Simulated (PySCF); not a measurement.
Gas-phase reaction: 2 B(OCH₃)₃ → B₂H₆ + 3 CH₃COOH

Energies from PySCF, thermal terms from the rigid-rotor harmonic-oscillator model, ideal gas at 1 bar. † marks an energy on the PBE0/def2-TZVP geometry and frequencies. MP2 freezes the core. All species are closed-shell singlets. MP2 isn't extrapolated to the basis-set limit; its ΔH°(298 K) is 562.8 kJ in def2-SVP and 541.6 kJ in def2-TZVPP. The harmonic model lacks anharmonicity and excited electronic states, which grow with temperature; levels with a mode under 35 cm⁻¹ are left out. Internal rotation in B(OCH₃)₃, CH₃COOH is treated as a harmonic vibration of one conformer, which makes the entropy rough.

ΔH° and ΔS° at 298 K: HF/def2-TZVP† 590 kJ, 299 J/K; M06-2X/def2-TZVP† 604 kJ, 299 J/K; MP2/def2-SVP† 563 kJ, 299 J/K.

**Question.** With the heat capacities included, give log10 K (1 bar) at 500, 600, 800, 1800, 2500 K from HF/def2-TZVP†, M06-2X/def2-TZVP†, MP2/def2-SVP†.

**Answer.** 
```
T (K)  HF/def2-TZVP†  M06-2X/def2-TZVP†  MP2/def2-SVP†
-----  -------------  -----------------  -------------
500            -46.0              -47.5          -43.2
600            -35.7              -37.0          -33.4
800            -22.9              -23.9          -21.2
1800            -1.9               -2.3           -1.1
2500             2.6                2.3            3.2
```
